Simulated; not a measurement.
`BOC(C)=O` → `BC` + carbon dioxide  (decarboxylation)

Gas-phase electronic energies from the program, PBE0-D4/def2-TZVP geometries. CCSD(T)/CBS is the MP2 limit (def2-TZVPP, def2-QZVPP) plus CCSD(T) − MP2 in def2-TZVPP, frozen cores. This one scheme is used for every species. Functionals use def2-TZVPP. B3LYP here is the variant with VWN-RPA as its local correlation; programs differ in this.

CCSD(T)/CBS gives +86.1 kJ/mol.

Another level gave +83.8 kJ/mol. Which?
A. RPA@PBE/def2-TZVPP
B. B3LYP-D4/def2-TZVPP
C. LDA (SPW92)/def2-TZVPP
D. BHLYP/def2-TZVPP

D. BHLYP 83.8, B3LYP-D4 76.7, LDA (SPW92) 121.8, RPA@PBE/def2-TZVPP 71.5 kJ/mol.

What do rigid-rotor, harmonic-oscillator terms from PBE0-D4/def2-TZVP frequencies (298.15 K, 1 bar) make of the CCSD(T)/CBS value? (Best estimate.)

The calculation gave: ΔZPE = -14.6 kJ/mol, ΔH = +75.2 kJ/mol, ΔS = 143 J/(mol·K), ΔG = +32.7 kJ/mol.

Largest T1 diagnostic among the species: 0.018.

At CCSD(T), def2-SVP lies −5.6 kJ/mol from the extrapolated value and def2-TZVPP −6.0 kJ/mol. The D4 term adds +10.8 kJ/mol with B3LYP and +5.8 kJ/mol with PBE0; it sums over pairs of atoms, weighted by their polarisabilities, and B3LYP, whose exchange is more repulsive, gets the larger term. From BLYP to BHLYP (50 % exact exchange), in def2-TZVPP and without D4, ΔE moves by +34.6 kJ/mol.

CCSD(T)/CBS has its own doubt, a few kJ/mol and more with outer-core shells, so smaller differences from it don't rank the levels.

Wall-clock times of runs on species here (3 to 10 atoms): CCSD(T)/def2-SVP single point (3 runs), 0.35 to 4 s each; B3LYP-D4/def2-TZVPP single point (3 runs), 0.7 to 3.1 s each; PBE0-D4/def2-TZVP relaxation (3 runs), 3.3 to 22 s each; PBE0-D4/def2-TZVP vibrational analysis (3 runs), 8.5 to 94 s each. They ran on 2 to 4 threads of AMD EPYC 7R13 or Arm Neoverse V1 (where recorded). Some hosts were shared, so the times are rough. The program was a development build.
